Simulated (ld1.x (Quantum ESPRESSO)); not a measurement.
# u(r) = r·R(r): atom against pseudo-atom (mendelevium)

Columns: radius, all-electron u(r) and pseudo u(r) of the 6p shell (level -28.76 eV) of mendelevium in the configuration [Xe] 4f14 5d10 5f12 6s2 6p6 6d1 7s2 7p0; PBEsol, scalar-relativistic, TM scheme, ld1.x (Quantum ESPRESSO) 7.5.

```json
{"r (bohr)": "0.182", "all-electron": "0.2086", "pseudo": "0.0390"}
{"r (bohr)": "0.365", "all-electron": "-0.1320", "pseudo": "0.1499"}
{"r (bohr)": "0.548", "all-electron": "-0.4821", "pseudo": "0.3129"}
{"r (bohr)": "0.730", "all-electron": "-0.0493", "pseudo": "0.4980"}
{"r (bohr)": "0.912", "all-electron": "0.4752", "pseudo": "0.6729"}
{"r (bohr)": "1.095", "all-electron": "0.8068", "pseudo": "0.8080"}
{"r (bohr)": "1.277", "all-electron": "0.9375", "pseudo": "0.8811"}
{"r (bohr)": "1.460", "all-electron": "0.9346", "pseudo": "0.8868"}
{"r (bohr)": "1.642", "all-electron": "0.8588", "pseudo": "0.8343"}
{"r (bohr)": "1.825", "all-electron": "0.7507", "pseudo": "0.7425"}
{"r (bohr)": "2.007", "all-electron": "0.6362", "pseudo": "0.6346"}
{"r (bohr)": "2.190", "all-electron": "0.5270", "pseudo": "0.5269"}
{"r (bohr)": "2.372", "all-electron": "0.4305", "pseudo": "0.4305"}
{"r (bohr)": "2.555", "all-electron": "0.3474", "pseudo": "0.3474"}
{"r (bohr)": "2.738", "all-electron": "0.2781", "pseudo": "0.2781"}
{"r (bohr)": "2.920", "all-electron": "0.2216", "pseudo": "0.2216"}
{"r (bohr)": "3.102", "all-electron": "0.1758", "pseudo": "0.1758"}
{"r (bohr)": "3.285", "all-electron": "0.1387", "pseudo": "0.1387"}
{"r (bohr)": "3.468", "all-electron": "0.1091", "pseudo": "0.1091"}
{"r (bohr)": "3.650", "all-electron": "0.0857", "pseudo": "0.0857"}
{"r (bohr)": "3.832", "all-electron": "0.0672", "pseudo": "0.0672"}
{"r (bohr)": "4.015", "all-electron": "0.0525", "pseudo": "0.0525"}
{"r (bohr)": "4.198", "all-electron": "0.0409", "pseudo": "0.0409"}
{"r (bohr)": "4.380", "all-electron": "0.0319", "pseudo": "0.0319"}
{"r (bohr)": "4.562", "all-electron": "0.0249", "pseudo": "0.0249"}
{"r (bohr)": "4.745", "all-electron": "0.0193", "pseudo": "0.0193"}
```

Q: How many radial nodes do the two functions have?

A: The all-electron 6p function has n − l − 1 = 4 (the table is too coarse to show those close to the nucleus); the pseudo-wave has 0, since the states of the same l below it are removed with the core.

Q: At about which radius was the pseudo-wave matched?

A: 2.45 bohr. The columns agree to 0.0005 from 2.19 bohr on; several derivatives are matched, so the curves merge somewhat inside the radius.

Q: Is the pseudo-wave norm-conserving?

A: Yes: the TM scheme keeps the norm inside the radius equal to the all-electron one, which fixes the energy derivative of the logarithmic derivative at the level.

Run time: the calculation behind this took 3.2 s of wall time on one thread (processor not recorded).
